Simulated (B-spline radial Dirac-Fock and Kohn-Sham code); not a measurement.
## Binding energies of Fm³⁷⁺

System: fermium as Fm³⁷⁺, [Kr] 4d10 4f14 5s2 5p1; nuclear rms radius 5.8852 fm (A = 257).

Model: multi-electron Dirac-Fock with separately optimised hole states, Breit and Lamb-shift corrections added in first order. Program: a radial B-spline solver. Electron correlation is not included. Energies are counted from the vacuum level.

All terms are in eV, carry their sign (relaxation lowers the binding energy) and add up to the binding energy; ⟨r⟩ is the mean radius of the orbital in the initial state.

| subshell | −ε (Koopmans) | relaxation | Gaunt | retardation | QED | binding energy | ⟨r⟩ (bohr) |
| --- | --- | --- | --- | --- | --- | --- | --- |
| K | 144292.8 | -93.53 | -714.26 | 69.40 | -346.23 | 143208.2 | 0.012 |
| L1 | 29049.3 | -48.92 | -91.64 | 7.43 | -60.71 | 28855.5 | 0.049 |
| L2 | 28117.6 | -55.29 | -152.84 | 13.39 | -7.51 | 27915.3 | 0.040 |
| L3 | 22261.2 | -47.51 | -92.26 | 23.05 | -8.55 | 22135.9 | 0.051 |
| M1 | 8507.3 | -21.86 | -19.61 | 1.74 | -14.27 | 8453.3 | 0.129 |
| M2 | 8081.1 | -23.58 | -31.90 | 2.30 | -2.23 | 8025.7 | 0.121 |
| M3 | 6684.9 | -19.62 | -18.94 | 4.95 | -2.42 | 6648.9 | 0.141 |
| M4 | 6030.9 | -23.28 | -14.62 | 1.57 | 0.88 | 5995.4 | 0.121 |
| M5 | 5763.9 | -22.02 | -10.58 | 1.70 | 0.25 | 5733.3 | 0.127 |
| N1 | 3159.7 | -5.16 | -5.45 | 0.54 | -4.00 | 3145.7 | 0.277 |
| N2 | 2959.7 | -5.46 | -8.58 | 0.65 | -0.55 | 2945.8 | 0.274 |
| N3 | 2567.9 | -3.97 | -4.87 | 1.37 | -0.64 | 2559.8 | 0.309 |
| N4 | 2256.2 | -4.43 | -3.29 | 0.36 | 0.26 | 2249.1 | 0.301 |
| N5 | 2185.2 | -4.00 | -2.26 | 0.40 | 0.09 | 2179.4 | 0.311 |
| N6 | 1778.9 | -4.98 | -0.95 | 0.04 | 0.26 | 1773.2 | 0.291 |
| N7 | 1759.0 | -4.73 | -0.45 | 0.05 | 0.19 | 1754.0 | 0.295 |
| O1 | 1514.6 | -0.57 | -1.89 | 0.19 | -1.32 | 1511.0 | 0.525 |
| O2,3 | 1347.8 | -0.43 | -2.06 | 0.41 | -0.20 | 1345.5 | 0.585 |

For the deepest level, K (1s), the Breit terms make up -0.450 % of the binding energy, QED -0.242 % and orbital relaxation -0.065 %.

Spin-orbit splittings: 2p 5779.4 eV, 3p 1376.8 eV, 3d 262.2 eV, 4p 386.0 eV, 4d 69.68 eV, 4f 19.19 eV.

Going to the tabulated ground configuration of the next ion removes an electron from O2,3 (5p), computed at 1345.5 eV. NIST lists 1420 ± 70 eV as the ionisation energy of this species (theoretical), +74.45 eV from the computed value. Where a p, d or f shell is open in either ion the computed value averages over both j values and all terms, while the table refers to the lowest levels; that difference holds spin-orbit splitting (largest in heavy or highly charged ions), term energies where several electrons share open shells, and correlation, and it can reach 10 % or more.
